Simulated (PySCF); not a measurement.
Computed properties of C2H12N2Si2, SMILES CN([SiH3])[Si@@H](C)N

C2H12N2Si2, SMILES CN([SiH3])[Si@@H](C)N. The structure is a stationary point at ωB97X-D3(BJ)/def2-SVP. The structure was generated by enumeration; whether it is a known compound was not checked. Other conformers were not sampled. All values are computed for the isolated molecule unless a solvent is named; none is compared with measurement here.

**Structure.** All 48 harmonic modes at ωB97X-D3(BJ)/def2-SVP (PySCF) are real, so it is a minimum. With heavy atoms numbered as in [CH3:1][N:2]([SiH3:3])[Si@@H:4]([CH3:5])[NH2:6], the shortest bond between them is C1–N2 at 1.460 Å and the longest Si4–C5 at 1.874 Å.

**Vibrations.** The strongest infrared lines (harmonic, unscaled, degenerate partners summed) lie at 933 cm⁻¹ (395 km/mol, H 61 %, Si 22 %, N 12 %), 906 cm⁻¹ (283 km/mol, H 46 %, Si 33 %, N 15 %), 1012 cm⁻¹ (231 km/mol, H 88 %, Si 10 %). The softest mode is at 37 cm⁻¹ and the zero-point energy is 89.7 kcal/mol.

**Electronic structure.** PBE0/def2-TZVP (PySCF) places the frontier levels at -6.65 and 0.70 eV, a gap of 7.35 eV, and gives a dipole moment of 1.29 D. PBE/def2-TZVP (PySCF) at the same geometry gives -5.36 and -0.12 eV, so its gap is 2.11 eV narrower. An orbital gap is neither the optical nor the fundamental gap.

**Excitations.** TDA-B3LYP/def2-SVPD (PySCF) has S1 at 5.71 eV (217 nm, f = 0.001, dark); the most intense of the 6 singlets computed lies at 6.47 eV (f = 0.06). T1 (TDA) is at 5.61 eV, 0.10 eV under S1. TDA-PBE/def2-SVPD (PySCF) puts S1 at 5.05 eV. No vertical singlet excitation falls in the visible range (under 3.1 eV).

**NMR.** GIAO shifts at HF/pcSseg-1 (PySCF) (non-relativistic, atoms alike by connectivity averaged): ¹³C from 0.6 to 31.6 ppm against TMS; ¹H from 0.4 to 4.7 ppm against TMS; ²⁹Si from -46.1 to -14.0 ppm against TMS.

**Solvation.** SMD-M06-2X/def2-SVP (PySCF) gives 2.1 kcal/mol in water, -3.2 kcal/mol in acetone, -2.7 kcal/mol in chlorobenzene (1 M in both phases, gas-phase geometry).
